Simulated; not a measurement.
Results of a calculation; reference values are marked as such.
Species: the platinum ion Pt+. Configuration: [Kr] 4d10 4f14 5s1.5 5p6 5d9 6d0.5 (fractional occupations, a model configuration).

Level of theory: Dirac Kohn-Sham, PBE, spin-unpolarised, spherical densities, point nucleus; open shells fill j = l - 1/2 first (a radial shooting solver on a logarithmic mesh with Libxc functionals).

Energy parts (eV):
total: -501898.50
kinetic: 574443.05
electron-nucleus: -1261179.67
Hartree: 194545.52
exchange-correlation: -9707.41

Orbitals (lengths in bohr, moments of r in powers of bohr; r(max) is where P^2 peaks):
1s1/2: occ. 2; eigenvalue (eV) -78329.37; <r^4> 4.516e-07; r(max) 0.01061; <r^2> 0.0004059
2s1/2: occ. 2; eigenvalue (eV) -13760.97; <r^4> 0.00006614; r(max) 0.06141; <r^2> 0.006142
2p1/2: occ. 2; eigenvalue (eV) -13187.65; <r^4> 0.00003944; r(max) 0.04532; <r^2> 0.004356
2p3/2: occ. 4; eigenvalue (eV) -11458.37; <r^4> 0.00006034; r(max) 0.05259; <r^2> 0.005547
3s1/2: occ. 2; eigenvalue (eV) -3242.800; <r^4> 0.002413; r(max) 0.1728; <r^2> 0.03993
3p1/2: occ. 2; eigenvalue (eV) -2985.909; <r^4> 0.002110; r(max) 0.1614; <r^2> 0.03647
3p3/2: occ. 4; eigenvalue (eV) -2605.767; <r^4> 0.002888; r(max) 0.1762; <r^2> 0.04292
3d3/2: occ. 4; eigenvalue (eV) -2178.890; <r^4> 0.001924; r(max) 0.1374; <r^2> 0.03299
3d5/2: occ. 6; eigenvalue (eV) -2096.975; <r^4> 0.002115; r(max) 0.1415; <r^2> 0.03474
4s1/2: occ. 2; eigenvalue (eV) -707.9009; <r^4> 0.05474; r(max) 0.3903; <r^2> 0.1945
4p1/2: occ. 2; eigenvalue (eV) -598.9719; <r^4> 0.05875; r(max) 0.3889; <r^2> 0.1989
4p3/2: occ. 4; eigenvalue (eV) -508.4396; <r^4> 0.07984; r(max) 0.4194; <r^2> 0.2320
4d3/2: occ. 4; eigenvalue (eV) -330.2615; <r^4> 0.09684; r(max) 0.4130; <r^2> 0.2466
4d5/2: occ. 6; eigenvalue (eV) -313.4247; <r^4> 0.1064; r(max) 0.4225; <r^2> 0.2585
4f5/2: occ. 6; eigenvalue (eV) -85.8193; <r^4> 0.2126; r(max) 0.3827; <r^2> 0.3188
4f7/2: occ. 8; eigenvalue (eV) -82.3589; <r^4> 0.2257; r(max) 0.3874; <r^2> 0.3280
5s1/2: occ. 1.5; eigenvalue (eV) -114.9094; <r^4> 1.501; r(max) 0.8689; <r^2> 1.015
5p1/2: occ. 2; eigenvalue (eV) -80.0823; <r^4> 2.178; r(max) 0.9204; <r^2> 1.201
5p3/2: occ. 4; eigenvalue (eV) -64.9821; <r^4> 3.165; r(max) 1.001; <r^2> 1.442
5d3/2: occ. 4; eigenvalue (eV) -19.0696; <r^4> 14.67; r(max) 1.223; <r^2> 2.824
5d5/2: occ. 5; eigenvalue (eV) -17.5904; <r^4> 17.37; r(max) 1.262; <r^2> 3.058
6d3/2: occ. 0.5; eigenvalue (eV) -3.3785; <r^4> 3886; r(max) 5.999; <r^2> 50.53
6d5/2: occ. 0; eigenvalue (eV) -3.3263; <r^4> 4127; r(max) 6.110; <r^2> 52.23

The highest occupied level is 6d3/2 at -3.379 eV. The density falls to 0.001 e/bohr^3 at r = 3.82 bohr. Summed over all electrons, <r^2> = 71.04 bohr^2, which gives a Langevin (diamagnetic) susceptibility term of -56.3 x 10^-6 cm^3/mol.

Timing: the run behind this took 0.19 s of wall time on one thread (processor not recorded).
